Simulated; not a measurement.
Consider the cleavage of the B–Ga bond: `O[B](Cl)[GaH2]` + CH₃SH → `CSB(O)Cl` + `[GaH3]`.

Isolated molecules relaxed with PBE0-D4/def2-TZVP; ΔE leaves out vibrations. CCSD(T)/CBS adds triple-zeta CCSD(T) − MP2 to the extrapolated MP2 energy (def2 sets, frozen cores). This one scheme is used for every species. Functionals use def2-TZVPP. B3LYP here is the variant with VWN-RPA as its local correlation; programs differ in this. For Ga outer-core shells are correlated without core-valence functions, which leaves a few kJ/mol of doubt a bond. Scalar relativity is left out up to krypton. Each species was taken in one conformer, which may not be the lowest.

Task: Is it downhill or uphill in electronic energy at CCSD(T)/CBS, and by how much? (An estimate is asked.)

Result: Computed: Downhill: ΔE = -0.78 eV.

Task: What do these levels give: ωB97X-V, PBE, B3LYP, SCS-MP2/def2-TZVPP, CCSD(T)/def2-TZVPP, HF/CBS(def2)? (Estimate.)

Result: Computed: ωB97X-V -0.83, PBE -0.76, B3LYP -0.76, SCS-MP2/def2-TZVPP -0.84, CCSD(T)/def2-TZVPP -0.80, HF/CBS(def2) -0.83 eV.

Largest T1 diagnostic among the species: 0.014.

From PBE to PBE0 (25 % exact exchange), in def2-TZVPP and without D4, ΔE moves by −0.04 eV. The D4 term adds −0.05 eV with B3LYP and −0.03 eV with PBE0; it sums over pairs of atoms, weighted by their polarisabilities, and B3LYP, whose exchange is more repulsive, gets the larger term.

Wall-clock times of runs on species here (4 to 9 atoms): PBE0-D4/def2-TZVPP single point (4 runs), 0.35 to 2.9 s each; wB97X-V/def2-TZVPP single point (4 runs), 0.9 to 7 s each; PBE0-D4/def2-TZVP vibrational analysis (3 runs), 7.5 to 44 s each; PBE0-D4/def2-TZVP relaxation (4 runs), 2.3 to 29 s each. They ran on 2 to 4 threads of Arm Neoverse V1 or Intel Xeon 6975P-C (where recorded). Some hosts were shared with other jobs. The program was a development build.
